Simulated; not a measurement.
`[F][GeH2][C](F)(F)F` → `[F][GeH2][F]` + `F[C]F` at 400 K and 1 bar (difluorocarbene loss).

Program: an electronic-structure code. Geometries: PBE0-D4/def2-TZVP. ΔE: electronic, gas phase. CCSD(T)/CBS is the MP2 limit (def2-TZVPP, def2-QZVPP) plus CCSD(T) − MP2 in def2-TZVPP, frozen cores. This one scheme is used for every species. For Ge outer-core shells are correlated without core-valence functions, which leaves a few kJ/mol of doubt a bond. Scalar relativity is left out up to krypton.

```
              species  CCSD(T)/CBS energy (Eh)  H − E (kJ/mol)  S (J/(mol·K))
`[F][GeH2][C](F)(F)F`              -2514.55457           117.1          393.6
       `[F][GeH2][F]`              -2276.96403            73.6          296.6
              `F[C]F`               -237.54028            33.0          252.5
```

H − E and S are ideal-gas, rigid-rotor, harmonic terms from PBE0-D4/def2-TZVP. 1 Eh = 2625.50 kJ/mol, R = 8.31446 J/(mol·K).

Question: By hand: ΔE, ΔH, ΔS and ΔG.

Answer: ΔE = (-2276.96403) + (-237.54028) − (-2514.55457) = 0.05026 Eh = 132.0 kJ/mol. Δ(H − E) = 73.6 + 33.0 − 117.1 = -10.5, so ΔH = 121.5 kJ/mol. ΔS = 296.6 + 252.5 − 393.6 = 155.5 J/(mol·K). ΔG = 121.5 − 400 × (155.5)/1000 = 59.3 kJ/mol.

Question: By hand: the equilibrium constant, and the temperature at which ΔG would vanish if ΔH and ΔS stayed fixed.

Answer: log₁₀ K = −ΔG/(RT ln 10) = -7.7. ΔG = 0 at ΔH/ΔS = 781 K.

The number of gas molecules changes by +1, which sets the sign of ΔS. A doubt of 5 kJ/mol in ΔE shifts log₁₀ K by 0.7 here. Modes under 60 cm⁻¹, often nearly free rotors, make the harmonic entropy too high. These are equilibria of isolated gas molecules and say nothing of rates. Largest T1 diagnostic: 0.017 (customary marks: 0.02 for closed shells, 0.045 for open ones).

Wall-clock times of runs on species here (3 to 8 atoms): PBE0-D4/def2-TZVPP single point (3 runs), 0.77 to 2.8 s each; PBE0-D4/def2-TZVP relaxation (3 runs), 6.5 to 29 s each; MP2/def2-QZVPP single point (2 runs), 7 to 20 s each; PBE0-D4/def2-TZVP vibrational analysis (3 runs), 4.8 s to 2.3 min each. They ran on 2 to 4 threads of AMD EPYC 7R13 or Arm Neoverse V1 (where recorded). Some hosts were shared with other jobs. The program was a development build.
